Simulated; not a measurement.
Species: HgBr₂, charge 0, multiplicity 1. 
Geometry from a B3LYP-D3(BJ)/def2-TZVP optimisation:
```
Hg
Br 1 2.4249
Br 1 2.4249 2 180.00
```

Wanted: vertical triplet-singlet gap (E(triplet) - E(singlet); each state is the SCF solution reached for its spin), in kcal/mol. Frozen core in correlated methods unless marked; unrestricted references for open shells; no spin-orbit coupling. The frozen core is the preceding noble-gas configuration, with the filled d and f shells of earlier blocks. Past Kr the def2 sets carry scalar-relativistic core potentials. Basis-set limits of correlation are two-point, X^-3; Hartree-Fock from the larger set.

```tsv
level	program	vertical triplet-singlet gap (kcal/mol)
PBE/def2-TZVPD	unnamed code	…
CAM-B3LYP/def2-TZVPD	unnamed code	99.5
wB97X-V/def2-TZVPD	unnamed code	107.0
B2PLYP/def2-TZVPD	unnamed code	97.1
RI-MP2/CBS(def2-TZVPPD,def2-QZVPPD)	unnamed code	104.6
CCSD(T)/def2-SVPD	unnamed code	…
```

Task: Fill in the missing entries.

Result: 
- PBE/def2-TZVPD, vertical triplet-singlet gap (kcal/mol): 82.7
- CCSD(T)/def2-SVPD, vertical triplet-singlet gap (kcal/mol): 102.9
